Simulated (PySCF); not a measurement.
# NMR parameters of In(SeMe2)Me3

In(SeMe2)Me3, C5H15InSe, point group C1.

Bonds: In1-Se2, In1-C11, In1-C15, In1-C19, Se2-C3, Se2-C4. C3 carries H5, H6, H7; C4 carries H8, H9, H10; C11 carries H12, H13, H14; C15 carries H16, H17, H18; C19 carries H20, H21, H22.

GIAO calculations in PySCF on the PBE0-D3(BJ)/def2-SVP structure: isolated species, scalar relativity only through the core potential, equivalent atoms averaged; basis pcSseg-1 (def2-TZVP on In).

**Question.** Give the isotropic shieldings (ppm) with KT2, PBE0.

**Answer.** 
| atoms | environment | KT2 | PBE0 |
| --- | --- | --- | --- |
| Se2 | selenium bonded to 2 C, In | 1746 | 1796 |
| C3/C4 | carbon bonded to Se, 3 H | 166.1 | 168.2 |
| C11/C15/C19 | carbon bonded to In, 3 H | 193.1 | 195.9 |
| H5/H6/H7/H8/H9/H10 | hydrogen on a carbon bonded to Se | 29.28 | 29.42 |
| H12/H13/H14/H16/H17/H18/H20/H21/H22 | hydrogen on a carbon bonded to In | 31.45 | 31.62 |
| HOMO–LUMO gap (eV) | – | 4.24 | 6.37 |

**Question.** And the chemical shifts, against references computed in the same way?

**Answer.** 
```
                              atoms  nucleus, reference    KT2   PBE0
                                Se2         ⁷⁷Se, Me2Se    -25    -26
                              C3/C4            ¹³C, TMS   17.1   16.2
                        C11/C15/C19            ¹³C, TMS   -9.9  -11.5
                 H5/H6/H7/H8/H9/H10             ¹H, TMS   1.90   1.85
H12/H13/H14/H16/H17/H18/H20/H21/H22             ¹H, TMS  -0.27  -0.35
```

**Question.** Which part of the shielding of Se2 depends on the functional?

**Answer.** Diamagnetic: KT2 3009, PBE0 3005 ppm; paramagnetic: KT2 -1262, PBE0 -1209 ppm. The diamagnetic part, set mainly by inner electrons, hardly moves; the paramagnetic part goes with low-lying magnetically allowed excitations and carries the spread.

In is described by an effective core potential, so it has no shielding of its own here; spin–orbit effects on the atoms bonded to it, which can be large, are absent, and the values of these neighbours are rough. Relativistic effects, spin–orbit coupling among them, are left out; they matter for Se and for the light atoms bonded to it.

Wall time of the runs with 22 atoms in the input: PBE0/pcSseg-1 In:def2-TZVP NMR shielding, 61 s; KT2/pcSseg-1 In:def2-TZVP NMR shielding, 94 s. They ran on one thread of Intel Xeon 6975P-C. Each time covers all that its run computed. The hosts were shared with other jobs, which can slow a run.
